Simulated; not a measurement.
The same redistribution along the group B, Ga, In.

Program: an electronic-structure code. Geometries: PBE0-D4/def2-TZVP. ΔE: electronic, gas phase. CCSD(T)/CBS is the MP2 limit (def2-TZVPP, def2-QZVPP) plus CCSD(T) − MP2 in def2-TZVPP, frozen cores. Functionals use def2-TZVPP. B3LYP here is the variant with VWN-RPA as its local correlation; programs differ in this. Elements past krypton have def2 core potentials. For Ga, In outer-core shells are correlated without core-valence functions, which leaves a few kJ/mol of doubt a bond. Scalar relativity is left out up to krypton. One conformer a species, not always the lowest.

```csv
reaction,PBE-D4 (kJ/mol),B3LYP-D4 (kJ/mol),r2SCAN-D4 (kJ/mol)
`CB(C)N` + `CO[SiH](Cl)OC` → `COB(C)N` + `CO[SiH](C)Cl`,-16,-12,-12
`[CH3][Ga]([CH3])[NH2]` + `CO[SiH](Cl)OC` → `C[O][Ga]([CH3])[NH2]` + `CO[SiH](C)Cl`,28,33,33
`[CH3][In]([CH3])[NH2]` + `CO[SiH](Cl)OC` → `C[O][In]([CH3])[NH2]` + `CO[SiH](C)Cl`,44,52,50
```

(1) Give the CCSD(T)/CBS values in the same order. (Best estimate.)

Largest T1 diagnostic: 0.015, for `C[O][In]([CH3])[NH2]`.

Results:

(1) Computed: -10, 36, 52 kJ/mol.

Wall times of runs on species here: PBE0-D4/def2-TZVP vibrational analysis (6 runs), 77 s to 3.2 min each. They ran on 2 to 4 threads of AMD EPYC 7R13 or Arm Neoverse V2 (where recorded), plus one NVIDIA H100 GPU for 2 of the runs. Some shared hosts and GPUs; development build.
